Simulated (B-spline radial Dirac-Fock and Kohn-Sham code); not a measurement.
# Muonic X-ray lines of ²⁶⁹Hs

Nucleus: ²⁶⁹Hs, uniformly charged sphere, rms radius 5.9666 fm (empirical formula).

Calculated with an atomic code on a B-spline grid, using the Dirac equation of a negative muon with reduced mass in the field of a spherical finite nucleus, with the Uehling potential to all orders; nuclear polarisation, deformation, hyperfine structure, self-energy, higher-order vacuum polarisation, relativistic recoil and electron screening are left out. For strongly deformed nuclei the low levels mix with nuclear rotations, which this model lacks.

```
    transition  energy (keV)  point nucleus, no QED (keV)
 2p3/2 → 1s1/2          7375                        32060
 2p1/2 → 1s1/2          7058                        29910
 3p3/2 → 1s1/2         11510                        36750
 3d5/2 → 2p3/2          3942                         4836
 3d3/2 → 2p1/2          4138                         6842
 4f7/2 → 3d5/2          1637                         1639
 4f5/2 → 3d3/2          1729                         1752
 5g9/2 → 4f7/2         754.3                        750.0
6h11/2 → 5g9/2         407.0                        405.2
```

The 2p fine-structure splitting is 316.4 keV, and 2s lies 2331 keV above 2p1/2.
